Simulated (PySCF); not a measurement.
C2H7AlO, triplet, geometry from GFN2-xTB (such geometries of metal compounds can be far from the true shape) (a higher spin typed on purpose: for a closed-shell molecule this is an excited state) (in this run its highest filled SCF level lies above zero, so its values depend strongly on the basis, on diffuse functions most of all). Base run: SVWN5/STO-3G (PySCF).

Input for PySCF:
```python
from pyscf import gto, scf, dft

mol = gto.M(
    atom='''
Al   -0.21900154    0.05592567   -0.14855109
C    -1.38814501   -1.83020623    0.38237172
H    -0.80335939   -2.68254096    0.05854975
H    -2.33110386   -1.76755740   -0.14928425
H    -1.53477950   -1.83591404    1.45557958
C     0.52090965    2.05166916   -0.97062677
H     1.43170175    1.86223665   -1.52549832
H     0.70028164    2.70886357   -0.12846849
H    -0.26637478    2.43086665   -1.61261339
O     1.12082296   -0.28622073    0.76026625
H     1.88748258   -0.48199998    1.28029970
''',
    basis='sto-3g',
    spin=2,
    verbose=4,
)

mf = dft.UKS(mol)
mf.xc = 'lda,vwn'
mf.kernel()
```

Each row names what was changed in the base input (with any setting that the change needs).

| change | ΔE vs base (mEh) | SCF cycles | <S^2> | outcome |
|---|---|---|---|---|
| base | 0.000 | 11 | 2.003 | converged |
| diis_space = 2 | - | 50 | - | not converged |
| level_shift = 0.1 (with mf.max_cycle = 100) | 0.000 | 12 | 2.003 | converged |
| conv_tol_grad = 1e-3 | 0.000 | 11 | 2.003 | converged |
| init_guess = sap | 0.000 | 13 | 2.003 | converged |
| diis = off; damp = 0.6 (with mf.diis_start_cycle = 200; with mf.max_cycle = 150) | - | 150 | - | not converged |
| conv_tol = 1e-4 | 0.020 | 8 | 2.003 | converged |
| conv_tol = 1e-6 | 0.000 | 9 | 2.003 | converged |
| init_guess = 1e | 0.000 | 30 | 2.003 | converged |
| init_guess = huckel | 0.000 | 14 | 2.003 | converged |
| diis_space = 12 | 0.000 | 11 | 2.003 | converged |
| conv_tol = 1e-12 | 0.000 | 14 | 2.003 | converged |
| diis_space = 20 | 0.000 | 11 | 2.003 | converged |

Open shells are given as the SCF converged; they aren't shown to be the lowest states, and a large step between rows can be another state.
